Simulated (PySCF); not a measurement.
Work out the structure from these simulated measurements.

Elements present: C, Ga, H and S. Monoisotopic mass: 159.9837 u.

- UV, first state: lowest singlet excitation: 6.01 eV (206 nm, f = 0.001) [TDDFT PBE0/def2-SVPD]
- Polarisability: 101.6 au [PBE0/def2-SVPD]
- UV, strongest line: among the 15 lowest singlet transitions: S13 at 7.41 eV (167 nm, f = 0.233) [TDDFT PBE0/def2-SVPD]
- Dipole: 4.98 D [PBE0/def2-SVPD]
- 13C NMR: chemical shifts (computed TMS as zero) by class: 43.2 (2 C), 33.1 (2 C) ppm [GIAO B3LYP/pcSseg-1 (pcSseg-2 on Ga)]
- Rotational structure: rotational constants A, B, C: 3.558, 1.014, 0.982 GHz [PBE0-D3(BJ)/def2-SVP]
- NMR, other nuclei: isotropic shieldings of nuclei other than C and H, by class: 487 (1 S), 1481 (1 Ga) ppm [GIAO B3LYP/pcSseg-1 (pcSseg-2 on Ga)]
- 1H NMR: chemical shifts (computed TMS as zero) by class: 4.30 (3 H), 2.78 (4 H), 1.91 (4 H) ppm [GIAO B3LYP/pcSseg-1 (pcSseg-2 on Ga)]

Electronic properties: PySCF, gas phase, density fitting. Levels stand in brackets. The structure is a single PBE0-D3(BJ)/def2-SVP conformer in the gas phase; no vibrational or solvent corrections. The calculation is non-relativistic and has no spin–orbit coupling, an omission that weighs most on gallium. Each NMR value is the plain mean over a class of atoms that symmetry, rotation or inversion makes alike.

Task: Which formula fits the mass and the elements?

Result: C4H11GaS (calculated 159.9837). No other formula that holds each of these elements comes within 0.0003 u with a fitting electron parity and a possible valence count.

Task: Propose a structure and show how it fits.

Result: 4 carbons fall into 2 classes; from least to most shielded: carbon bonded to C, S and 2 H (43.2 ppm, 2 C), carbon bonded to 2 C and 2 H (33.1 ppm, 2 C, up to 2.7 ppm apart in this geometry). Hydrogen classes from least to most shielded: 3 H on a gallium bonded to S and 3 H (4.30 ppm), 4 H on 2 like atoms (carbon bonded to C, S and 2 H) (2.78 ppm), 4 H on 2 like atoms (carbon bonded to 2 C and 2 H) (1.91 ppm, a mean of values up to 0.7 ppm apart in this geometry). The other shieldings belong to: 487 ppm, sulfur bonded to 2 C and Ga; 1481 ppm, gallium bonded to S and 3 H. The optimised geometry has point group C1 and is an asymmetric top. Structure: Ga(THT)H3, `[H][Ga]([H])([H])<-[S]1CCCC1`. Computed isomers that give other values at the same levels: `C=[CH][GaH2-][S+](C)C` (rotational constant A: 2.260 GHz; this holds for the one conformer computed). The assignments are read from this structure; whether some other isomer fits the data as well wasn't checked. NMR values of atoms bound to Ga lack the spin–orbit term that these neighbours bring.

Wall time of the runs with 17 atoms in the input: B3LYP/pcSseg-1 Ga:pcSseg-2 NMR shielding, 30 s; TDDFT PBE0/def2-SVPD, 65 s; PBE0-D3(BJ)/def2-SVP geometry optimisation (2 runs), 2.2 min each. They ran on one thread of Arm Neoverse V1 (where recorded). Each time covers all that its run computed. Some hosts were shared with other jobs.
